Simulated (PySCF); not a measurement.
Why did this PySCF run fail?

```python
from pyscf import gto, scf

mol = gto.M(
    atom='At 0 0 0; C 0 0 2.242',
    basis='def2-svp',
    ecp={'At': 'def2-svp'},
    charge=0,
    spin=1,
    verbose=4,
)
mf = scf.UHF(mol)
mf = mf.sfx2c1e()
mf.kernel()
mf.dip_moment()
print('orbital energies (hartree):', [e[max(0, n-3):n+3].round(4) for e, n in zip(mf.mo_energy, mol.nelec)])
```

```bash
$ python input.py
```

The log, shortened:

```
[earlier lines left out]
number of NR cGTOs = 40
basis = def2-svp
ecp = {'At': 'def2-svp'}

******** <class 'pyscf.x2c.sfx2c1e.sfX2C1eUHF'> ********
method = sfX2C1eUHF
initial guess = minao
damping factor = 0
level_shift factor = 0
DIIS = <class 'pyscf.scf.diis.CDIIS'>
SCF conv_tol = 1e-09
SCF max_cycles = 50
number electrons alpha = 16  beta = 15

******** <class 'pyscf.x2c.sfx2c1e.SpinFreeX2CHelper'> ********
approx = 1e
xuncontract = 1
Traceback (most recent call last):
  File "input.py", line 13, in <module>
    mf.kernel()
  File "<string>", line 2, in kernel
  File "pyscf/scf/hf.py", line 2099, in scf
    kernel(self, self.conv_tol, self.conv_tol_grad,
  File "pyscf/scf/hf.py", line 131, in kernel
    h1e = mf.get_hcore(mol)
          ^^^^^^^^^^^^^^^^^
  File "pyscf/x2c/sfx2c1e.py", line 93, in get_hcore
    hcore = self.with_x2c.get_hcore(mol)
            ^^^^^^^^^^^^^^^^^^^^^^^^^^^^
  File "pyscf/x2c/sfx2c1e.py", line 172, in get_hcore
    raise NotImplementedError
NotImplementedError
```

Which setting is at fault, why, and what does a mended input give?

The spin-free X2C (on): spin-free X2C needs an all-electron basis and cannot be joined with a core potential. With this edit
```diff
- mf = mf.sfx2c1e()
```
the run finishes: E(SCF) = -299.015942 Eh, ⟨S²⟩ = 0.794, μz(SCF) = -0.94 D.

The bond length is a typed value, not an optimised one. No search for the lowest solution was made.
